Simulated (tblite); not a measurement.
Species: C₆H₈ClNS.
Z-matrix (Å and degrees, GFN2-xTB geometry), rows numbered from 1:
```
C 
C   1  1.5173
Cl  2  1.7965  1  108.89
C   2  1.5302  1  112.40  3  -120.67
C   4  1.4946  2  111.43  1  -178.25
C   5  1.4145  4  125.10  2    85.45
N   6  1.3047  5  116.33  4  -177.84
S   7  1.6306  6  110.96  5     0.28
C   5  1.3683  4  125.86  2   -91.69
H   1  1.0874  2  110.38  3    62.40
H   1  1.0880  2  109.73  3  -177.66
H   1  1.0870  2  110.52  3   -57.74
H   2  1.0934  1  110.83  3   115.57
H   4  1.0916  2  109.16  1    60.12
H   4  1.0925  2  108.03  1   -57.90
H   6  1.0770  5  125.03  4     2.72
H   9  1.0707  5  128.80  4    -2.02
```

Method: GFN2-xTB as coded in tblite; computed harmonic values from a numerical Hessian at the method's own geometry, unscaled. Errors from tens to a few hundred cm⁻¹ against measured bands are possible. One conformer, not necessarily the lowest.

Harmonic wavenumbers (cm⁻¹): 33.5, 60.1, 85.9, 212.5, 222.2, 279.0, 310.1, 370.5, 393.7, 468.6, 582.5, 633.6, 644.2, 721.8, 764.0, 815.7, 846.4, 862.3, 917.4, 925.2, 996.6, 1029.7, 1088.4, 1098.5, 1119.0, 1147.5, 1180.8, 1243.3, 1263.0, 1321.2, 1375.1, 1406.6, 1422.9, 1456.7, 1478.0, 1487.9, 1550.4, 2938.6, 2971.5, 2989.0, 3030.0, 3043.3, 3048.0, 3111.7, 3177.2.

A = 2635, B = 669.8, C = 584.8 MHz; mass 161.007 u (most abundant isotopes); point group C1, symmetry number 1.

Zero-point energy?

½Σν̃ = 28062 cm⁻¹ = 335.70 kJ/mol.

What is S at 273.15 K and 1 bar for an ideal gas of classical rigid rotors and harmonic oscillators?

Translation 170.41, rotation 124.94, vibration 102.08: S = 397.4 J/(mol K).

And Cp and H(273.15 K) − H(0)?

Cp = 138.27 J/(mol K), of which vibrations give 105.02 (their classical limit is 45 R = 374.2); H(273.15 K) − H(0) = 23.34 kJ/mol without the zero-point energy, 14.26 from vibrations.

How do the functions run with temperature in this model?

```
T (K)  S (J/(mol K))  Cp (J/(mol K))  H − H(0) (kJ/mol)  G − H(0) (kJ/mol)  ln q(vib)
  100          298.2            71.7               5.31             -24.51       1.98
  200          359.2           108.8              14.32             -57.52       4.32
  300          410.9           149.3              27.20             -96.07       6.62
  500          504.9           221.0              64.63            -187.83      11.24
  800          624.6           286.8             141.81            -357.89      17.99
 1000          691.7           314.2             202.06            -489.68      22.18
```

q(vib) and H(0) count from the zero-point level.

Blend soft modes into free rotors: weight 1/[1 + (100 cm⁻¹/ν̃)⁴] for the oscillator and the rest for a rotor with moment μB/(μ + B), μ = h/(8π²ν), B = 10⁻⁴⁴ kg m². What vibrational entropy results?

90.16 J/(mol K) in place of 102.08, which changes −T·S at 273.15 K by +3.26 kJ/mol.

Which modes carry the vibrational entropy at 273.15 K?

33.5 cm⁻¹: 22.75; 60.1 cm⁻¹: 17.91; 85.9 cm⁻¹: 14.98; 212.5 cm⁻¹: 7.80; 222.2 cm⁻¹: 7.47; 279.0 cm⁻¹: 5.82 J/(mol K); the other 39 give 25.35 together.

Hindered rotation and anharmonicity are outside this model. Other conformers, if any are populated, would add a mixing term that is left out. The structure is chiral; the term R ln 2 for an equal mix with its mirror image is left out.

Cost: the GFN2-xTB harmonic vibrations run behind this (17 atoms in its input) took 2.4 s of wall time on one thread of Intel Xeon Platinum 8259CL, with a peak memory of 0.18 GiB. The host was shared with other jobs.
